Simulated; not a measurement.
**Nudged elastic band run: BH3O2Si**

Input file:

```yaml
crystal:
  periodic: [false, false, false]
  atoms:
    - { symbol: O, position_ang: [-1.086026, 0.731452, -1.185296] }
    - { symbol: Si, position_ang: [0.004012, 0.517146, 0.065146] }
    - { symbol: B, position_ang: [1.22137, -0.958946, 0.115772] }
    - { symbol: O, position_ang: [0.038685, -1.182171, 0.720533] }
    - { symbol: H, position_ang: [-1.957517, 1.076573, -0.920145] }
    - { symbol: H, position_ang: [-0.349858, 1.413917, 1.215544] }
    - { symbol: H, position_ang: [2.190435, -1.665971, -0.057255] }
magnetization:
  spin_polarized: true
basis:
  gaussian: { orbitals: def2-SVP }
hamiltonian:
  xc: pbe
neb:
  order_check: false
  images: 5
  f_tol: 0.05
  max_iterations: 60
  final_atoms:
    - { symbol: O, position_ang: [-1.38285271, 0.43051743, -1.38524095] }
    - { symbol: Si, position_ang: [-0.02254113, 1.28743561, -0.80079451] }
    - { symbol: B, position_ang: [0.67282478, -0.29013468, 0.36755304] }
    - { symbol: O, position_ang: [0.5375157, -0.22085979, 1.72261394] }
    - { symbol: H, position_ang: [-1.90160782, 0.98266075, -2.00072337] }
    - { symbol: H, position_ang: [0.90637967, -0.99981011, 2.18198483] }
    - { symbol: H, position_ang: [1.25138253, -1.25780921, -0.13109398] }
  initial_path:
    images:
      - { positions_ang: [[-1.086026, 0.731452, -1.185296], [0.004012, 0.517146, 0.065146], [1.22137, -0.958946, 0.115772], [0.038685, -1.182171, 0.720533], [-1.957517, 1.076573, -0.920145], [-0.349858, 1.413917, 1.215544], [2.190435, -1.665971, -0.057255]] }
      - { positions_ang: [[-1.07645533, 0.73103108, -1.21680236], [0.04257021, 0.58353741, 0.01088309], [1.13983788, -0.99156064, 0.10267427], [0.00690266, -0.99109236, 0.7706287], [-1.94904251, 1.04459734, -0.88371213], [-0.27950204, 1.15224423, 1.19126162], [2.17679012, -1.59675707, -0.0206342]] }
      - { positions_ang: [[-1.06688465, 0.73061017, -1.24830872], [0.08112843, 0.64992883, -0.04337982], [1.05830576, -1.02417529, 0.08957655], [-0.02487967, -0.80001373, 0.82072439], [-1.94056801, 1.01262169, -0.84727925], [-0.20914609, 0.89057147, 1.16697925], [2.16314523, -1.52754313, 0.01598661]] }
      - { positions_ang: [[-1.05731398, 0.73018925, -1.27981508], [0.11968664, 0.71632024, -0.09764273], [0.97677364, -1.05678993, 0.07647882], [-0.05666201, -0.60893509, 0.87082009], [-1.93209352, 0.98064603, -0.81084638], [-0.13879013, 0.6288987, 1.14269687], [2.14950035, -1.4583292, 0.05260741]] }
      - { positions_ang: [[-1.16582689, 0.63029864, -1.31495704], [0.07227738, 0.90669203, -0.33202666], [0.87545736, -0.80123818, 0.17350356], [0.14139723, -0.47957666, 1.15475137], [-1.92193162, 0.9813176, -1.20747204], [0.2095998, 0.08599577, 1.48912619], [1.85012774, -1.3914892, -0.00862639]] }
      - { positions_ang: [[-1.2743398, 0.53040804, -1.35009899], [0.02486812, 1.09706382, -0.56641058], [0.77414107, -0.54568643, 0.2705283], [0.33945646, -0.35021822, 1.43868265], [-1.91176972, 0.98198918, -1.6040977], [0.55798973, -0.45690717, 1.83555551], [1.55075513, -1.3246492, -0.06986018]] }
      - { positions_ang: [[-1.38285271, 0.43051743, -1.38524095], [-0.02254113, 1.28743561, -0.80079451], [0.67282478, -0.29013468, 0.36755304], [0.5375157, -0.22085979, 1.72261394], [-1.90160782, 0.98266075, -2.00072337], [0.90637967, -0.99981011, 2.18198483], [1.25138253, -1.25780921, -0.13109398]] }
```

Run as:

```bash
$ dft run input.yaml --threads 2 --pin off --max-ram 3072MiB --backend cpu --events-out ev --progress --plain --runs-dir out
```

Output, in part (warnings, iteration lines, the closing report on the highest movable image, with atoms numbered from 0):

```
NEB end point (image 0): max|allowed force component| = 1.024e-2 eV/Å (the criterion of neb.relax_end_points is 1.000e-2)
NEB end point (image 6): max|allowed force component| = 8.590e-3 eV/Å (the criterion of neb.relax_end_points is 1.000e-2)
NEB iter   1: max|band force component| = 2.008e2 eV/Å  barrier→ = 31.5317 eV  barrier← = 30.4895 eV  Δτ_max = 0.1934 Å  (274 SCF iters)
NEB iter   2: max|band force component| = 7.796e1 eV/Å  barrier→ = 12.7928 eV  barrier← = 11.7506 eV  Δτ_max = 0.2000 Å  (180 SCF iters)
NEB iter   3: max|band force component| = 4.444e1 eV/Å  barrier→ = 6.3800 eV  barrier← = 5.3378 eV  Δτ_max = 0.1973 Å  (177 SCF iters)
NEB iter   4: max|band force component| = 1.743e1 eV/Å  barrier→ = 3.1013 eV  barrier← = 2.0591 eV  Δτ_max = 0.1990 Å  (181 SCF iters)
NEB iter   5: max|band force component| = 8.353e0 eV/Å  barrier→ = 1.7936 eV  barrier← = 0.7514 eV  Δτ_max = 0.1960 Å  (180 SCF iters)
NEB iter   6: max|band force component| = 3.243e0 eV/Å  barrier→ = 1.5170 eV  barrier← = 0.4749 eV  Δτ_max = 0.1964 Å  (179 SCF iters)
NEB iter   7: max|band force component| = 2.008e0 eV/Å  barrier→ = 1.5904 eV  barrier← = 0.5482 eV  Δτ_max = 0.1966 Å  (180 SCF iters)
NEB iter   8: max|band force component| = 2.885e0 eV/Å  barrier→ = 1.7572 eV  barrier← = 0.7150 eV  Δτ_max = 0.1008 Å  (183 SCF iters)
NEB iter   9: max|band force component| = 6.397e-1 eV/Å  barrier→ = 1.6258 eV  barrier← = 0.5836 eV  Δτ_max = 0.1887 Å  (171 SCF iters)
NEB iter  10: max|band force component| = 1.684e0 eV/Å  barrier→ = 1.7325 eV  barrier← = 0.6904 eV  Δτ_max = 0.0476 Å  (177 SCF iters)
NEB iter  11: max|band force component| = 9.994e-1 eV/Å  barrier→ = 1.6695 eV  barrier← = 0.6274 eV  CI = image 2  Δτ_max = 0.1000 Å  (165 SCF iters)
NEB iter  12: max|band force component| = 7.014e-1 eV/Å  barrier→ = 1.7925 eV  barrier← = 0.7503 eV  CI = image 2  Δτ_max = 0.1950 Å  (171 SCF iters)
NEB iter  13: max|band force component| = 4.926e-1 eV/Å  barrier→ = 1.7595 eV  barrier← = 0.7173 eV  CI = image 2  Δτ_max = 0.1303 Å  (172 SCF iters)
NEB iter  14: max|band force component| = 4.099e-1 eV/Å  barrier→ = 1.7357 eV  barrier← = 0.6935 eV  CI = image 2  Δτ_max = 0.0790 Å  (173 SCF iters)
NEB iter  15: max|band force component| = 1.787e-1 eV/Å  barrier→ = 1.7316 eV  barrier← = 0.6895 eV  CI = image 2  Δτ_max = 0.1237 Å  (166 SCF iters)
NEB iter  16: max|band force component| = 3.786e-1 eV/Å  barrier→ = 1.7308 eV  barrier← = 0.6887 eV  CI = image 2  Δτ_max = 0.0627 Å  (174 SCF iters)
NEB iter  17: max|band force component| = 1.225e-1 eV/Å  barrier→ = 1.7305 eV  barrier← = 0.6883 eV  CI = image 2  Δτ_max = 0.0231 Å  (168 SCF iters)
NEB iter  18: max|band force component| = 7.182e-2 eV/Å  barrier→ = 1.7304 eV  barrier← = 0.6882 eV  CI = image 2  Δτ_max = 0.0301 Å  (156 SCF iters)
NEB iter  19: max|band force component| = 9.048e-2 eV/Å  barrier→ = 1.7304 eV  barrier← = 0.6882 eV  CI = image 2  Δτ_max = 0.0126 Å  (158 SCF iters)
NEB iter  20: max|band force component| = 6.267e-2 eV/Å  barrier→ = 1.7303 eV  barrier← = 0.6882 eV  CI = image 2  Δτ_max = 0.0109 Å  (146 SCF iters)
NEB iter  21: max|band force component| = 2.500e-2 eV/Å  barrier→ = 1.7303 eV  barrier← = 0.6882 eV  CI = image 2  Δτ_max = 0.0000 Å  (350 SCF iters)
Total energy: -12680.69469629 eV, -466.0069348051 hartree
Atom 0 at    -1.135118     0.629568    -1.361463 Å, force    -0.000015    -0.001910    -0.002571 eV/Å
Atom 1 at     0.063551     0.942595    -0.210370 Å, force    -0.001781     0.001080    -0.000075 eV/Å
Atom 2 at     1.079092    -0.772121     0.183506 Å, force    -0.000603     0.001214     0.002481 eV/Å
Atom 3 at     0.410907    -0.726789     1.331682 Å, force     0.000301    -0.002479     0.000824 eV/Å
Atom 4 at    -1.971419     1.109221    -1.205374 Å, force     0.000794     0.001487     0.001927 eV/Å
Atom 5 at    -0.185253     0.418718     1.403225 Å, force    -0.001327     0.003126     0.000053 eV/Å
Atom 6 at     1.799342    -1.669193    -0.186906 Å, force     0.002631    -0.002517    -0.002639 eV/Å
Dipole moment:    -0.236667     0.290542    -0.105360 e Å
```

The run converged. The profile has 2 maxima (images 2, 5) with wells between them (image 4): this band takes more than one step, which may be the mechanism or a detour left from its start path. A vibrational analysis at the climbing image gives one clearly imaginary mode, 1281i cm⁻¹: a first-order saddle point. The orbitals were unrestricted but ended closed-shell.

Final band (atoms are numbered from 1 in the order of the input):

```csv
image,path coordinate (Å),energy (eV),Si2–O4 (Å),Si2–H6 (Å),O4–H6 (Å)
0,0.00,0.00,1.82,1.50,2.67
1,0.83,0.60,2.10,1.50,2.13
2,1.66,1.73,2.30,1.71,1.29
3,2.66,1.13,2.92,2.77,0.98
4,3.67,1.12,3.21,3.41,0.97
5,4.68,1.16,2.85,3.80,0.97
6,5.68,1.04,2.99,3.87,0.98
```

Run time: 83 s on 2 threads of Intel(R) Xeon(R) 6975P-C (Granite Rapids) (shared host), peak memory 0.19 GiB.
